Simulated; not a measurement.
Born–Oppenheimer molecular dynamics of B2FH3O (7 atoms, charge 0, multiplicity 1). It starts at the highest image of a converged band, a first-order saddle point between two minima.

The calculation used an electronic-structure code, RKS PBE0-D4/6-31G*.

```yaml
ensemble: NVE (velocity Verlet)
time_step: 0.5 fs
steps_asked: 200
starting_velocities_drawn_for: 100 K
seed: 10855
```

Frames 2.5 fs apart, positions in Å, forces in eV/Å.

Velocities at 70.0 fs (Å/ps):

```
B -0.42 -2.65 3.58
B -3.50 1.18 -0.03
O 0.32 4.66 6.27
F 1.80 -0.79 -4.65
H -9.17 0.66 -1.20
H 23.93 -11.76 -9.82
H -11.66 -32.14 -38.84
```

```xyz
7
Properties=species:S:1:pos:R:3:forces:R:3 time_fs=70.0 energy_less_start_eV=-0.216 T=435
B -0.646 0.979 -0.259 0.21 -0.58 0.34
B 0.422 -0.404 -0.242 -0.77 0.20 -0.96
O 0.984 -0.896 0.873 0.35 0.51 1.03
F 0.640 -1.024 -1.424 0.22 0.27 0.23
H -1.851 0.931 -0.133 0.33 -0.09 -0.06
H -0.190 2.084 -0.379 0.02 -0.02 -0.09
H 1.881 -1.255 0.901 -0.36 -0.29 -0.48
7
Properties=species:S:1:pos:R:3:forces:R:3 time_fs=72.5 energy_less_start_eV=-0.315 T=587
B -0.647 0.971 -0.249 0.15 -0.39 0.10
B 0.411 -0.401 -0.245 -0.48 -0.32 -0.56
O 0.985 -0.883 0.890 0.46 0.45 -0.01
F 0.645 -1.026 -1.435 0.16 0.45 0.72
H -1.861 0.931 -0.138 0.53 0.01 -0.02
H -0.132 2.054 -0.405 -0.21 -0.09 0.00
H 1.840 -1.343 0.791 -0.61 -0.11 -0.22
7
Properties=species:S:1:pos:R:3:forces:R:3 time_fs=75.0 energy_less_start_eV=-0.355 T=648
B -0.646 0.961 -0.239 0.58 -0.22 -0.24
B 0.398 -0.400 -0.250 -0.19 -0.59 0.08
O 0.989 -0.869 0.906 0.57 0.05 -1.37
F 0.650 -1.026 -1.444 0.09 0.51 1.05
H -1.842 0.931 -0.144 0.11 0.07 0.08
H -0.087 2.018 -0.431 -0.35 -0.06 0.10
H 1.762 -1.437 0.670 -0.81 0.24 0.30
7
Properties=species:S:1:pos:R:3:forces:R:3 time_fs=77.5 energy_less_start_eV=-0.308 T=577
B -0.643 0.949 -0.230 0.90 -0.18 -0.50
B 0.384 -0.402 -0.255 0.07 -0.53 0.62
O 0.994 -0.855 0.918 0.15 -0.28 -2.47
F 0.656 -1.024 -1.449 0.01 0.45 1.24
H -1.818 0.935 -0.145 -0.43 0.09 0.17
H -0.061 1.980 -0.452 -0.31 0.16 0.14
H 1.639 -1.518 0.566 -0.38 0.29 0.79
7
Properties=species:S:1:pos:R:3:forces:R:3 time_fs=80.0 energy_less_start_eV=-0.228 T=453
B -0.635 0.937 -0.224 0.37 -0.11 -0.60
B 0.369 -0.406 -0.257 0.34 -0.28 0.82
O 1.000 -0.841 0.921 -0.47 -0.38 -2.84
F 0.661 -1.021 -1.451 -0.10 0.33 1.31
H -1.815 0.944 -0.136 -0.28 0.07 0.19
H -0.053 1.951 -0.465 -0.17 0.38 0.14
H 1.494 -1.583 0.508 0.30 0.00 0.97
7
Properties=species:S:1:pos:R:3:forces:R:3 time_fs=82.5 energy_less_start_eV=-0.179 T=377
B -0.625 0.924 -0.221 -0.51 0.27 -0.55
B 0.357 -0.413 -0.255 0.68 -0.07 0.58
O 1.004 -0.829 0.913 -0.75 -0.70 -2.60
F 0.666 -1.017 -1.448 -0.23 0.19 1.27
H -1.827 0.957 -0.116 0.29 0.00 0.13
H -0.056 1.944 -0.469 -0.10 0.34 0.15
H 1.365 -1.647 0.508 0.62 -0.03 1.02
7
Properties=species:S:1:pos:R:3:forces:R:3 time_fs=85.0 energy_less_start_eV=-0.196 T=403
B -0.617 0.912 -0.221 -0.84 0.86 -0.44
B 0.349 -0.419 -0.249 0.93 0.03 -0.03
O 1.005 -0.820 0.896 -0.67 -1.22 -1.74
F 0.671 -1.013 -1.442 -0.36 0.05 1.08
H -1.824 0.969 -0.088 0.44 -0.10 0.06
H -0.065 1.956 -0.463 -0.13 0.04 0.17
H 1.272 -1.711 0.567 0.62 0.33 0.89
7
Properties=species:S:1:pos:R:3:forces:R:3 time_fs=87.5 energy_less_start_eV=-0.240 T=471
B -0.614 0.905 -0.224 -0.49 1.18 -0.27
B 0.346 -0.426 -0.243 0.86 0.14 -0.84
O 1.004 -0.815 0.872 -0.39 -1.41 -0.22
F 0.674 -1.008 -1.432 -0.43 -0.12 0.70
H -1.797 0.976 -0.057 -0.01 -0.15 0.04
H -0.082 1.971 -0.448 -0.10 -0.16 0.13
H 1.215 -1.756 0.679 0.56 0.52 0.46
7
Properties=species:S:1:pos:R:3:forces:R:3 time_fs=90.0 energy_less_start_eV=-0.232 T=458
B -0.613 0.905 -0.228 -0.06 1.02 -0.04
B 0.347 -0.432 -0.243 0.47 0.34 -1.47
O 1.001 -0.816 0.847 0.01 -1.20 1.43
F 0.677 -1.004 -1.419 -0.39 -0.35 0.06
H -1.772 0.974 -0.022 -0.52 -0.17 0.05
H -0.104 1.979 -0.425 0.03 -0.05 0.02
H 1.192 -1.771 0.817 0.46 0.42 -0.05
7
Properties=species:S:1:pos:R:3:forces:R:3 time_fs=92.5 energy_less_start_eV=-0.176 T=372
B -0.613 0.910 -0.232 -0.26 0.63 0.28
B 0.351 -0.435 -0.250 0.07 0.58 -1.41
O 0.999 -0.820 0.828 0.31 -0.89 2.53
F 0.677 -1.000 -1.407 -0.25 -0.67 -0.81
H -1.774 0.962 0.015 -0.33 -0.18 -0.05
H -0.124 1.984 -0.402 0.15 0.20 -0.10
H 1.196 -1.762 0.954 0.31 0.32 -0.44
7
Properties=species:S:1:pos:R:3:forces:R:3 time_fs=95.0 energy_less_start_eV=-0.108 T=267
B -0.615 0.919 -0.235 -0.65 0.41 0.56
B 0.356 -0.436 -0.264 -0.08 0.73 -0.46
O 0.997 -0.829 0.818 0.24 -0.28 2.68
F 0.678 -0.999 -1.398 -0.03 -1.02 -1.79
H -1.794 0.939 0.048 0.23 -0.14 -0.22
H -0.136 2.000 -0.383 0.10 0.21 -0.13
H 1.219 -1.734 1.065 0.19 0.09 -0.64
7
Properties=species:S:1:pos:R:3:forces:R:3 time_fs=97.5 energy_less_start_eV=-0.056 T=186
B -0.620 0.930 -0.234 -0.51 0.38 0.62
B 0.360 -0.433 -0.281 0.04 0.73 0.85
O 0.997 -0.838 0.818 -0.17 0.54 2.07
F 0.678 -1.001 -1.393 0.16 -1.28 -2.50
H -1.802 0.909 0.070 0.40 -0.03 -0.28
H -0.142 2.027 -0.373 -0.08 -0.07 -0.10
H 1.253 -1.702 1.138 0.16 -0.28 -0.66
```

Of the whole run (100 fs, mean temperature of the second half 334 K): The conserved energy stayed within 0.046 meV per atom of its start (net change 0.022 meV per atom), so the integration is sound. The system heated up, since it started high on the potential surface and ran downhill. A run of 0.1 ps of so small a system gives no equilibrium averages. The orbitals stay closed-shell, which can raise the energy where a bond breaks towards radicals; this wasn't checked here.

Time of the run: 3.1 min on 1 thread of Intel(R) Xeon(R) 6975P-C (Granite Rapids), on a shared host, peak memory 0.24 GiB.
